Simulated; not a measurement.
No92+, 10 electrons, occupied as [Ne]. Method: Dirac Kohn-Sham, exchange-only PBE, spin-unpolarised, spherical densities, finite nucleus; Fermi nuclear charge, rms radius 5.9 fm (estimated from 0.836 A^(1/3) + 0.57 fm); computed with a radial shooting solver on a logarithmic mesh with Libxc functionals.

Normalised radial functions P(r) = r R(r) (large component), r in bohr:

```
   r/bohr * 1s1/2, o 2s1/2, + 2p1/2 (the largest magnitude, 7.38, reaches the edge; | marks zero, & curves that meet)
0.0005426                             |+  o    *
0.0006522                             |+   o    *
 0.000784                             |+   o      *
0.0009499                             |+    o      *
 0.001142                             |+    o       *
 0.001373                             | +    o        *
  0.00165                             | +    o          *
 0.001999                             | +     o          *
 0.002403                             |  +     o           *
 0.002888                             |  +     o             *
   0.0035                             |   +    o              *
 0.004207                             |    +    o              *
 0.005056                             |    +   o                *
 0.006127                             |     +  o                 *
 0.007364                             |       &                  *
 0.008852                             |     o  +                *
  0.01064                             |   o      +             *
  0.01289                             |o          +         *
   0.0155                           o |             +     *
  0.01863                       o     |              +*
  0.02257                   o         |           *   +
  0.02713                o            |        *       +
  0.03261             o               |     *          +
  0.03951            o                |  *            +
   0.0475             o               | *           +
  0.05709               o             |*         +
  0.06862                  o          *       +
  0.08315                      o      *    +
  0.09995                         o   *  +
   0.1201                           o *+
   0.1456                            o&
    0.175                             &
```

1s1/2: eigenvalue -159979 eV, 0 radial nodes, <r> = 0.0116 bohr, 90 % of the charge inside 0.0218 bohr. 2s1/2: eigenvalue -38942 eV, 1 radial node at r = 0.0138 bohr, <r> = 0.0472 bohr, 90 % of the charge inside 0.0753 bohr. 2p1/2: eigenvalue -38228 eV, 0 radial nodes, <r> = 0.0375 bohr, 90 % of the charge inside 0.0644 bohr.

Run time: the calculation behind this took 0.04 s of wall time on one thread (processor not recorded).
